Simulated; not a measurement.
CaCl₂, charge +1, doublet, geometry from GFN2-xTB (such geometries of metal compounds can be far from the true shape) (a state made from the parent by changing its charge; the spin is typed, not shown lowest).

The program was given this input:
Input:
```yaml
crystal:
  periodic: [false, false, false]
  atoms:
    - {symbol: Ca, position_ang: [0.31108244, -1.20410726, 0.00886416]}
    - {symbol: Cl, position_ang: [0.80493303, 0.95644142, -0.96803242]}
    - {symbol: Cl, position_ang: [-1.17091237, 0.46015535, 0.95760399]}
basis:
  gaussian:
    orbitals: def2-SVPD
hamiltonian:
  xc: b3lyp
total_charge: 1
magnetization: {spin_polarized: true, initial_magnetization: 1}
```

What does this run give for the <S^2>, total energy, number of basis functions?


| Quantity | Result |
|---|---|
| <S^2> | 0.755 |
| total energy | -1597.4995 Eh |
| number of basis functions | 81 |
